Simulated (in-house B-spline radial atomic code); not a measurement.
## Neutral curium: [Rn] 5f7 6d1 7s1 10p1 (an excited or competing configuration)

All numbers are computed (Dirac-Hartree-Fock, average of configuration; Fermi nucleus of rms radius 5.81532 fm) with an all-electron radial atomic-structure program (B-spline basis), not measured.

Z_r = [3n² - l(l+1)]/(2<r>); Z_e = n√(-2ε); the last column is Slater's effective charge. Values are occupation-weighted means over j. An effective charge above Z reflects the relativistic contraction of the inner shells.

```json
{"shell": "1s", "electrons": "2", "ε (eV)": "-129210", "<r> (bohr)": "0.01281", "Z_r": "117.12", "Z_e": "97.45", "Slater": "95.70"}
{"shell": "2s", "electrons": "2", "ε (eV)": "-24735", "<r> (bohr)": "0.05288", "Z_r": "113.46", "Z_e": "85.28", "Slater": "91.85"}
{"shell": "2p", "electrons": "6", "ε (eV)": "-20699", "<r> (bohr)": "0.04977", "Z_r": "100.45", "Z_e": "78.01", "Slater": "91.85"}
{"shell": "3s", "electrons": "2", "ε (eV)": "-6425.4", "<r> (bohr)": "0.1378", "Z_r": "97.94", "Z_e": "65.19", "Slater": "84.75"}
{"shell": "3p", "electrons": "6", "ε (eV)": "-5283.8", "<r> (bohr)": "0.1421", "Z_r": "87.98", "Z_e": "59.12", "Slater": "84.75"}
{"shell": "3d", "electrons": "10", "ε (eV)": "-4160.6", "<r> (bohr)": "0.1313", "Z_r": "79.99", "Z_e": "52.46", "Slater": "74.85"}
{"shell": "4s", "electrons": "2", "ε (eV)": "-1732.3", "<r> (bohr)": "0.2985", "Z_r": "80.41", "Z_e": "45.13", "Slater": "68.25"}
{"shell": "4p", "electrons": "6", "ε (eV)": "-1348.9", "<r> (bohr)": "0.3204", "Z_r": "71.80", "Z_e": "39.83", "Slater": "68.25"}
{"shell": "4d", "electrons": "10", "ε (eV)": "-925.73", "<r> (bohr)": "0.3342", "Z_r": "62.84", "Z_e": "32.99", "Slater": "56.85"}
{"shell": "4f", "electrons": "14", "ε (eV)": "-513", "<r> (bohr)": "0.3274", "Z_r": "54.98", "Z_e": "24.56", "Slater": "45.45"}
{"shell": "5s", "electrons": "2", "ε (eV)": "-414.66", "<r> (bohr)": "0.618", "Z_r": "60.68", "Z_e": "27.60", "Slater": "38.35"}
{"shell": "5p", "electrons": "6", "ε (eV)": "-289.45", "<r> (bohr)": "0.6906", "Z_r": "52.86", "Z_e": "23.06", "Slater": "38.35"}
{"shell": "5d", "electrons": "10", "ε (eV)": "-143.88", "<r> (bohr)": "0.8093", "Z_r": "42.63", "Z_e": "16.26", "Slater": "24.85"}
{"shell": "6s", "electrons": "2", "ε (eV)": "-72.482", "<r> (bohr)": "1.369", "Z_r": "39.43", "Z_e": "13.85", "Slater": "12.30"}
{"shell": "6p", "electrons": "6", "ε (eV)": "-39.045", "<r> (bohr)": "1.673", "Z_r": "31.68", "Z_e": "10.16", "Slater": "12.30"}
{"shell": "5f", "electrons": "7", "ε (eV)": "-19.137", "<r> (bohr)": "1.204", "Z_r": "26.17", "Z_e": "5.93", "Slater": "15.90"}
{"shell": "7s", "electrons": "1", "ε (eV)": "-10.909", "<r> (bohr)": "3.731", "Z_r": "19.70", "Z_e": "6.27", "Slater": "3.35"}
{"shell": "6d", "electrons": "1", "ε (eV)": "-10.128", "<r> (bohr)": "2.839", "Z_r": "17.96", "Z_e": "5.18", "Slater": "3.00"}
{"shell": "10p", "electrons": "1", "ε (eV)": "-0.50083", "<r> (bohr)": "40.03", "Z_r": "3.72", "Z_e": "1.92", "Slater": "1.00"}
```

The least bound orbital is 10p3/2 at -0.4927 eV, and it is also the most diffuse (<r> = 40.68 bohr).

Spin-orbit splittings of the orbital energies (j = l + 1/2 above j = l - 1/2 when positive): 2p 4744 eV, 3p 1116 eV, 3d 219.2 eV, 4p 300.8 eV, 4d 54.85 eV, 4f 14.62 eV, 5p 74.35 eV, 5d 11.42 eV, 6p 13.09 eV, 5f 1.394 eV, 6d 0.377 eV, 10p 0.02424 eV.

For the 1s electron the small component carries 14.1 % of the norm, the zero-frequency Breit interaction raises the level by 593.8 eV, self-energy by 417.3 eV, and vacuum polarisation lowers it by 111 eV.

The density falls to 0.001 bohr⁻³ at 4.719 bohr; Σ<r²> = 1868.8 bohr² gives, by the non-relativistic formula and without the paramagnetism of open shells, a Langevin diamagnetic susceptibility of -1480×10⁻⁶ cm³/mol.

The run behind this needed 9.1 s of wall time on one thread (processor not recorded).
